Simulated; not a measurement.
The gradient vanishes at this geometry of Al(Me)2 (point group C2v).

```xyz
9

Al     0.6435    -0.4526     0.7164
C      1.3160     0.0844    -1.0726
H      2.3797    -0.1337    -1.2356
H      1.1611     1.1678    -1.2147
H      0.7344    -0.4316    -1.8558
C     -1.2702    -0.1166     1.1236
H     -1.9017    -0.6469     0.3900
H     -1.4864     0.9606     1.0187
H     -1.5764    -0.4314     2.1300
```
Charge 0, spin multiplicity 2.

Minimum or saddle, according to PBE/def2-TZVP, unrestricted as run?

Minimum. Vibrational wavenumbers (cm⁻¹): 45, 68, 162, 506, 524, 536 (the lowest ones). At this point <S²> = 0.75.
